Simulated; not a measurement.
Species: Yb2+. Configuration: [Xe] 4f14.

All-electron calculation, scalar-relativistic Kohn-Sham, PBE, spin-polarised, spherical densities, point nucleus. Program: a radial shooting solver on a logarithmic mesh with Libxc functionals.

Energy parts (hartree):
part                       energy
total                 -14059.1147
kinetic                15323.4001
electron-nucleus      -34574.1952
Hartree                 5484.1572
exchange-correlation    -292.4768

Orbitals (lengths in bohr, moments of r in powers of bohr):
orbital  occ.  eigenvalue (hartree)      <r>
1s          2             -2251.283  0.01966
2s          2             -381.8651  0.08333
2p          6             -336.5820  0.07415
3s          2             -86.48434   0.2167
3p          6             -72.83654   0.2162
3d         10             -56.23363   0.1961
4s          2             -17.44412   0.4879
4p          6             -12.96604   0.5183
4d         10              -7.07512   0.5602
4f         14              -0.64804   0.7802
5s          2              -2.56231    1.207
5p          6              -1.54908    1.440
5d          0              -0.49169    2.424
6s          0              -0.56057    3.227
6p          0              -0.38410    4.025

The highest occupied level is 4f at -17.634 eV. Summed over all electrons, <r^2> = 36.12 bohr^2, which gives a Langevin (diamagnetic) susceptibility term of -28.6 x 10^-6 cm^3/mol.

Time and hardware: the run behind this took 0.39 s (wall time) on one thread (processor not recorded).
